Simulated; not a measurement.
Total energies of C₆H₁₆Si₄, a cluster cut from zinc blende SiC (hydrogen-capped) from the program at PBE-D4/def2-TZVP, gas phase (1 Eh = 27.2114 eV = 2625.5 kJ/mol). The reference geometry is relaxed at PBE-D4/def2-SVP.

```xyz
26

C    -0.575   -1.265    1.679
C    -1.752   -0.673   -1.107
C    -1.161    1.642    0.839
C     1.752    0.673    1.107
C     0.576    1.265   -1.679
C     1.161   -1.642   -0.839
Si   -1.777   -0.151    0.719
Si    1.191   -1.138    0.991
Si   -0.008   -0.535   -1.847
Si    0.594    1.823    0.137
H    -0.921   -2.320    1.626
H    -0.579   -0.980    2.754
H    -2.116   -1.720   -1.201
H    -2.456   -0.036   -1.688
H    -1.174    1.971    1.902
H    -1.856    2.313    0.288
H     1.783    0.987    2.174
H     2.788    0.769    0.715
H    -0.092    1.931   -2.268
H     1.595    1.369   -2.112
H     0.840   -2.703   -0.929
H     2.188   -1.581   -1.260
H    -3.174   -0.269    1.284
H     2.127   -2.033    1.771
H    -0.014   -0.955   -3.299
H     1.061    3.258    0.244
```

| state | geometry | energy (Eh) |
| --- | --- | --- |
| charge 0 singlet | reference | -1395.59131 |
| charge 1 doublet | reference | -1395.27197 |
| charge -1 doublet | reference | -1395.54850 |
| charge -1 doublet | relaxed at PBE-D4/def2-SVP | -1395.55265 |
| free C atom (triplet) | – | -37.79597 |
| free Si atom (triplet) | – | -289.22285 |
| free H atom (doublet) | – | -0.49962 |

Single mean-field runs in def2-TZVP are fitted with def2-universal-jkfit.

(1) Work out the vertical ionisation energy to the doublet.

(2) Work out the vertical electron affinity, to the doublet.

(3) Give the fundamental gap IE − EA, the Mulliken electronegativity (IE + EA)/2 and the hardness (IE − EA)/2.

(4) How much does the charge -1 doublet relax, and what is the adiabatic electron affinity?

(5) What is the binding energy per atom against free atoms?

(1) E(charge 1 doublet) − E(charge 0 singlet) = -1395.27197 − (-1395.59131) = 0.31934 Eh = 8.69 eV. For comparison, −ε of the highest occupied level is 6.51 eV at this level, 2.18 eV less.

(2) E(charge 0 singlet) − E(charge -1 doublet) = -1395.59131 − (-1395.54850) = -0.04281 Eh = -1.16 eV; negative, so the extra electron isn't bound. The basis lacks diffuse functions, which makes affinities too small.

(3) From the values in Eh: IE − EA = 0.31934 − (-0.04281) = 0.36215 Eh = 9.85 eV; (IE + EA)/2 = 3.76 eV; (IE − EA)/2 = 4.93 eV. The HOMO–LUMO gap of the same run is 6.05 eV, 3.80 eV smaller than the fundamental gap.

(4) Relaxation: -1395.54850 − (-1395.55265) = 0.00415 Eh = 0.11 eV. Adiabatic electron affinity: -0.03866 Eh = -1.05 eV, without zero-point energy. 

(5) Atoms: 6 × (-37.79597) + 4 × (-289.22285) + 16 × (-0.49962) = -1391.66114 Eh. Binding: -1391.66114 − (-1395.59131) = 3.93017 Eh = 106.95 eV, or 4.11 eV for each of 26 atoms (no zero-point energy, no counterpoise term).

At PBE-D4/def2-TZVP the gap within one spin of the charge 1 doublet nearly closes, so an electron or hole may be smeared out by delocalisation error. At PBE-D4/def2-TZVP the highest occupied level of the charge -1 doublet lies above zero (up to 2.89 eV). By energy differences it is unbound by 1.16 eV (vertical, to the charge 0 singlet, at PBE-D4/def2-TZVP) and held by the finite basis. At PBE-D4/def2-TZVP the highest occupied level of the relaxed charge -1 doublet lies above zero (up to 2.55 eV). By energy differences, losing it releases 1.05 eV (each at its own geometry, to the charge 0 singlet, at PBE-D4/def2-TZVP).

Cost: 4 timed runs behind this (PBE-D4/def2-TZVP single point; inputs of 26 atoms) took 13 to 19 s of wall time each, on one NVIDIA H100 GPU, with 2 threads of AMD EPYC 7R13. Launch command: `dft run in.yaml --threads 2 --pin off --events-out ev --progress --plain --max-ram 32768MiB --backend cuda --devices 0, --max-vram 18GiB`. The hosts and some GPUs were shared, so the times are rough. The program was a development build.
